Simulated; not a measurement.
CH2S, SMILES `C=S` (charge 0, multiplicity 1).

Cartesian coordinates (Å):
```xyz
4

C     -0.1098     0.0098     0.2241
S      1.4794    -0.1317     0.4031
H     -0.5957     0.9750     0.0911
H     -0.7739    -0.8530     0.2275
```
Charge 0, multiplicity 1.

Task: Give the natural occupations of the active orbitals, the CASSCF energy and the corrected energy for all-electron (no frozen core) SC-NEVPT2@CASSCF(2e,2o)/cc-pVTZ // B3LYP-D3(BJ)/def2-TZVP.

Result: 
```
Item                        Value
-------------------  ------------
natural occupations    1.89, 0.11
CASSCF energy        -436.5848 Ha
corrected energy     -436.8942 Ha
```
